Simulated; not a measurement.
Reactions of BClFH₃OSi (`B[Si](O)(F)Cl`).

Gas-phase electronic energies from the program, PBE0-D4/def2-TZVP geometries. CBS: MP2 limit from def2 TZ/QZ plus the TZ coupled-cluster correction, frozen cores. This one scheme is used for every species, atoms too. DFT in def2-TZVPP. B3LYP here is the variant with VWN-RPA as its local correlation; programs differ in this. No spin–orbit coupling; open shells (•) take unrestricted orbitals. Spin–orbit coupling would lower the free atoms: a little for B, Cl, F, O, Si. Elements past krypton have def2 core potentials. Bonds to Ga, I, In are less sure, by a few kJ/mol each and by 10 to 20 or more in all where they break to atoms, as the def2 sets lack core-valence functions. Scalar relativity is left out up to krypton. One conformer a species, not always the lowest. Close contacts that the SMILES don't draw, and that count in the energies: Cl···B 2.33 Å in `B[Si](O)([SiH3])Cl`.

```json
{"reaction": "`B[Si](O)(F)Cl` → B• + Cl• + F• + 3 H• + O• + Si•", "B3LYP-D4 (kcal/mol)": "704.8"}
{"reaction": "`B[Si](O)(F)Cl` + NH₃ → `N[Si](O)(F)Cl` + BH₃", "B3LYP-D4 (kcal/mol)": "-20.3"}
{"reaction": "`B[Si](O)(F)Cl` + SiH₄ → `B[Si](O)([SiH3])Cl` + H–F", "B3LYP-D4 (kcal/mol)": "40.7"}
{"reaction": "`B[Si](O)(F)Cl` + `OCBCl` → `B[Si](O)(O)F` + `ClBCCl`", "B3LYP-D4 (kcal/mol)": "-6.4"}
{"reaction": "`B[Si](O)(F)Cl` + SiH₄ → `B[Si](O)(F)[SiH3]` + HCl", "B3LYP-D4 (kcal/mol)": "30.3"}
{"reaction": "`B[Si](O)(F)Cl` + `C=NB(N)O` → `C=N[Si](O)(F)Cl` + `BB(N)O`", "B3LYP-D4 (kcal/mol)": "1.9"}
{"reaction": "`B[Si](O)(F)Cl` + `[SH][InH2]` → `B[SiH](F)Cl` + `[OH][InH][SH]`", "B3LYP-D4 (kcal/mol)": "21.1"}
{"reaction": "`B[Si](O)(F)Cl` + `CO[SiH2]P` → `B[Si](O)(F)OC` + `P[SiH2]Cl`", "B3LYP-D4 (kcal/mol)": "-2.1"}
{"reaction": "`B[Si](O)(F)Cl` + `[CH3][Ga]([F])[I]` → `B[Si](O)(F)F` + `[CH3][Ga]([Cl])[I]`", "B3LYP-D4 (kcal/mol)": "-18.3"}
```

Task: Give the CCSD(T)/CBS values in the same order. (Best estimate.)

Result: Computed: 710.5, -21.1, 40.3, -7.8, 30.6, 0.9, 19.4, -2.8, -19.6 kcal/mol.

Largest T1 diagnostic: 0.016, for `[OH][InH][SH]`.

Wall-clock times of runs on species here (2 to 12 atoms): PBE0-D4/def2-TZVPP single point (24 runs), 0.15 to 11 s each on 2 to 4 threads; B3LYP-D4/def2-TZVPP single point (24 runs), 0.25 to 15 s each on 2 to 4 threads; PBE0-D4/def2-TZVP relaxation (24 runs), 0.65 s to 3.1 min each on 2 to 4 threads; CCSD(T)/def2-TZVPP single point (24 runs), 0.25 s to 5.5 min each on 2 to 4 threads, plus one NVIDIA H100 GPU for 2 of the runs; PBE0-D4/def2-TZVP vibrational analysis (19 runs), 1.2 s to 4.1 min each on 2 to 4 threads. They ran on various AMD EPYC, Arm Neoverse and Intel Xeon processors (where recorded). Some hosts and some GPUs were shared with other jobs. The program was a development build.
